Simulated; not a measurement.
A set of 12 reactions (atomization), with CCSD(T)/CBS values in kJ/mol:

```csv
reaction,ΔE
`N[CH2][GeH]([F])[SH]` → C• + F• + Ge• + 6 H• + N• + S•,3708.4
`C#CCOC=O` → 4 C• + 4 H• + 2 O•,4464.2
`C[Si]1(F)CN1` → 2 C• + F• + 6 H• + N• + Si•,4234.6
`O=C1[SiH2][SiH]1Cl` → C• + Cl• + 3 H• + O• + 2 Si•,2656.6
`C[O][SnH]([OH])[OH]` → C• + 6 H• + 3 O• + Sn•,3858.0
`C1=CCOC1` → 4 C• + 6 H• + O•,4665.3
`O[SiH2]O[SiH2]F` → F• + 5 H• + 2 O• + 2 Si•,3808.6
`B[CH](Cl)[Zn][F]` → B• + C• + Cl• + F• + 3 H• + Zn (atom),2547.1
`[SiH3]S/C=C/S` → 2 C• + 6 H• + 2 S• + Si•,3790.3
`C[O][Al]([F])[SH]` → Al• + C• + F• + 4 H• + O• + S•,3419.5
`FCC1CC1` → 4 C• + F• + 7 H•,4837.9
`C[SiH](S)CS` → 2 C• + 8 H• + 2 S• + Si•,4496.5
```

Program: an electronic-structure code. Geometries: PBE0-D4/def2-TZVP. ΔE: electronic, gas phase. CBS: MP2 limit from def2 TZ/QZ plus the TZ coupled-cluster correction, frozen cores. Small cases extrapolate CCSD(T) itself. DFT in def2-TZVPP. B3LYP here is the variant with VWN-RPA as its local correlation; programs differ in this. No spin–orbit coupling; open shells (•) take unrestricted orbitals. Spin–orbit coupling would lower the free atoms: a little for Al, B, C, Cl, F, O, S, Si; clearly for Ge; strongly for Sn. Elements past krypton have def2 core potentials. Bonds to Ge, Sn, Zn are less sure, by a few kJ/mol each and by 10 to 20 or more in all where they break to atoms, as the def2 sets lack core-valence functions. Scalar relativity is left out up to krypton. One conformer a species, not always the lowest. Close contacts that the SMILES don't draw, and that count in the energies: H···Si 1.61 Å in `O=C1[SiH2][SiH]1Cl`.

(1) Give the mean, mean absolute and largest difference (level minus CCSD(T)/CBS, kJ/mol) for: PBE0-D4, B3LYP-D4, ωB97X-V, ωB97M-V, B2PLYP, PBE, B3LYP, HF/def2-TZVPP, SCS-MP2/def2-TZVPP, CCSD/def2-TZVPP, CCSD(T)/def2-TZVPP, SCS-MP2/def2-QZVPP, MP2/CBS(def2), CCSD/CBS(def2). (An estimate is asked.)

The largest T1 diagnostic in the set is 0.019, for `O=C1[SiH2][SiH]1Cl` (customary mark 0.02).

CCSD(T)/CBS is a level of theory with its own doubt, and the functionals carry their triple-zeta basis error, so these figures describe this set and don't rank the functionals.

## Answers

(1) The program gave:
```
             level     mean  mean absolute  largest
           PBE0-D4     -3.0           40.2   -105.6
          B3LYP-D4    -17.4           19.7    -67.9
           ωB97X-V      7.7           16.7    -29.5
           ωB97M-V      7.3           19.7    -42.7
            B2PLYP    -51.9           51.9    -94.8
               PBE     56.7           67.4    182.5
             B3LYP    -52.8           52.8   -101.0
     HF/def2-TZVPP  -1104.1         1104.1  -1366.6
SCS-MP2/def2-TZVPP    -58.9           58.9    -91.0
   CCSD/def2-TZVPP   -174.2          174.2   -219.9
CCSD(T)/def2-TZVPP   -109.3          109.3   -133.0
SCS-MP2/def2-QZVPP     13.5           15.6     47.3
     MP2/CBS(def2)     79.6           79.6    156.4
    CCSD/CBS(def2)    -65.6           65.6    -98.3
```

Wall-clock times of runs on species here (8 to 13 atoms): PBE0-D4/def2-TZVPP single point (12 runs), 1.4 to 6 s each on 2 to 4 threads; B97M-V/def2-TZVPP single point (5 runs), 3.9 to 8.5 s each on 2 to 4 threads; wB97M-V/def2-TZVPP single point (12 runs), 5.5 to 19 s each on 2 to 4 threads; CCSD(T)/def2-QZVPP single point, 15 s on one NVIDIA H100 GPU, with 2 threads; PBE0-D4/def2-TZVP relaxation (12 runs), 10 s to 2.4 min each on 2 to 4 threads, plus one NVIDIA H100 GPU for 3 of the runs; CCSD(T)/def2-TZVPP single point (11 runs), 2.5 s to 5.3 min each on 2 to 4 threads, plus one NVIDIA H100 GPU for 3 of the runs. They ran on various AMD EPYC, Arm Neoverse and Intel Xeon processors (where recorded). Some hosts and some GPUs were shared with other jobs. The program was a development build.
